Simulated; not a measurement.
RuCp(CO)2Et (C9H10O2Ru), relaxed as a singlet with RKS PBE-D4/def2-SVP, starting from the GFN2-xTB geometry. Force threshold 0.03 eV/Å.

In the def2 sets Ru takes a core potential; there is no spin–orbit coupling.

Start:

```xyz
22

Ru    0.620    0.207   -0.294
C    -1.429   -0.645   -0.812
C    -0.507   -1.705   -0.663
C     0.472   -1.579   -1.698
C     0.177   -0.418   -2.435
C    -0.981    0.191   -1.865
H    -2.369   -0.544   -0.284
H    -0.657   -2.589   -0.054
H     1.218   -2.322   -1.951
H     0.665   -0.105   -3.349
H    -1.559    0.983   -2.325
C     1.545    1.756   -0.664
O     2.146    2.689   -0.958
C     1.974   -0.321    0.837
O     2.835   -0.666    1.515
C    -0.278    1.199    1.381
C    -0.679    0.228    2.484
H    -1.180    1.683    0.981
H     0.340    1.988    1.827
H    -1.233    0.759    3.262
H    -1.320   -0.572    2.115
H     0.199   -0.217    2.951
```

```
step  energy (eV)  largest force component (eV/Å)  SCF passes
   1  -16149.7270                           1.662          24
   2  -16149.9667                           0.616          22
   3  -16149.9942                           0.221          24
   4  -16149.9999                           0.098          25
   5  -16150.0006                           0.062          25
   6  -16150.0016                           0.024          25
```

Force components are those of the run's own axes.

End:

```xyz
22

Ru    0.6343    0.1978   -0.3250
C    -1.4533   -0.6523   -0.8152
C    -0.5412   -1.7447   -0.6768
C     0.4572   -1.6200   -1.7163
C     0.1603   -0.4481   -2.4729
C    -1.0240    0.1627   -1.9100
H    -2.3198   -0.4564   -0.1728
H    -0.6067   -2.5515    0.0623
H     1.2890   -2.3116   -1.8948
H     0.7251   -0.0772   -3.3365
H    -1.5236    1.0660   -2.2787
C     1.5212    1.7789   -0.6852
O     2.0825    2.7659   -0.9562
C     2.0031   -0.3408    0.7948
O     2.8716   -0.7082    1.4834
C    -0.2869    1.1693    1.3647
C    -0.7167    0.2190    2.4762
H    -1.1587    1.7057    0.9343
H     0.3914    1.9445    1.7715
H    -1.2607    0.7653    3.2807
H    -1.3939   -0.5835    2.1166
H     0.1498   -0.2808    2.9559
```

By distances, no bond broke or formed. The bond that changes most is Ru1–C6, from 2.24 to 2.29 Å (atoms count from 1).

No frequencies were taken in this run, so the end may be a saddle point.

Run time 20 s (2 threads of AMD EPYC 7R13 on a shared host and a share (18 GiB) of an NVIDIA H100 80GB HBM3), peak host memory 0.88 GiB.
